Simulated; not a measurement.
Geometry (Å), basis def2-TZVPD:
```xyz
3

Ca    -0.40944     0.54250    -0.28492
Cl     1.85219     0.08665    -1.37537
Cl    -1.37050    -0.72488     1.71057
```

Output of a run of the program:

```
WARN dft: RAYON_NUM_THREADS=1 ignored (pool sized by the plan → 1); use --threads N
Functional definition: wB97X
integrals: 0.09 GiB planned
952 factors; their error is unknown
integrals: 0.12 GiB planned
229 factors; integrals over basis functions are off by at most 5.7e-5 eV
mean field: 0.99 GiB planned
mean field evaluation 1: about -43489.3072 eV, gradient 5.7e0 eV
mean field evaluation 2: about -43489.8081 eV, gradient 2.8e0 eV
mean field evaluation 4: about -43489.9642 eV, gradient 7.1e-1 eV
mean field evaluation 8: about -43489.9960 eV, gradient 6.8e-2 eV
mean field evaluation 16: about -43490.0425 eV, gradient 5.7e-4 eV
mean field -43490.04253327 eV, -1598.2295844880 hartree, gradient 3.1e-5 eV, S^2 0.750634; 1 other end points of the search recorded, 0 dependent functions left out
reference -43490.04252036 eV, -1598.2295840136 hartree; 28, 27 occupied and 100, 101 virtual orbitals, 952 factors
Total energy: -43490.04252036 eV, -1598.2295840136 hartree
```

Write an input that produces this run.

Several could match; the one computed here: 
Input:
```yaml
crystal:
  periodic: [false, false, false]
  atoms:
    - {symbol: Ca, position_ang: [-0.40944060, 0.54249696, -0.28492166]}
    - {symbol: Cl, position_ang: [1.85219330, 0.08664783, -1.37536649]}
    - {symbol: Cl, position_ang: [-1.37049847, -0.72487955, 1.71056845]}
basis:
  gaussian:
    orbitals: def2-TZVPD
hamiltonian:
  xc: {name: wB97X}
total_charge: -1
magnetization: {spin_polarized: true, initial_magnetization: 1}
```
